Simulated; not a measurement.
Total energies of Cu(C2H4)(CN) (C3H4CuN) from the program at r2SCAN-D4/def2-TZVPD, gas phase (1 Eh = 27.2114 eV = 2625.5 kJ/mol). The reference geometry is relaxed at r2SCAN-D4/def2-SVP.

```tsv
state	geometry	energy (Eh)
charge 0 singlet	reference	-1811.95160
charge -1 doublet	reference	-1811.98037
free Cu atom (doublet)	–	-1640.46810
free C atom (triplet)	–	-37.83299
free H atom (doublet)	–	-0.49993
free N atom (quartet)	–	-54.58108
```

Problem. Work out the vertical electron affinity, to the doublet.

Solution. E(charge 0 singlet) − E(charge -1 doublet) = -1811.95160 − (-1811.98037) = 0.02877 Eh = 0.78 eV.

Problem. What is the binding energy per atom against free atoms?

Solution. Atoms: 1 × (-1640.46810) + 3 × (-37.83299) + 4 × (-0.49993) + 1 × (-54.58108) = -1810.54787 Eh. Binding: -1810.54787 − (-1811.95160) = 1.40373 Eh = 38.20 eV, or 4.24 eV for each of 9 atoms (no zero-point energy, no counterpoise term).

At r2SCAN-D4/def2-TZVPD the highest occupied level of the charge -1 doublet lies above zero (up to 1.68 eV). By energy differences its removal costs 0.78 eV (vertical, to the charge 0 singlet, at r2SCAN-D4/def2-TZVPD); a positive level beside a positive removal energy at the same level points to self-interaction error.

Timing: of two timed runs behind this (r2SCAN-D4/def2-TZVPD single point; inputs of 9 atoms), the shorter took 3.9 s of wall time and the longer 8.5 s, on 4 threads of Arm Neoverse V2. Launch command: `dft run in.yaml --threads 4 --pin off --events-out ev --progress --plain --max-ram 3916MiB`. The hosts were shared, and the program was a development build.
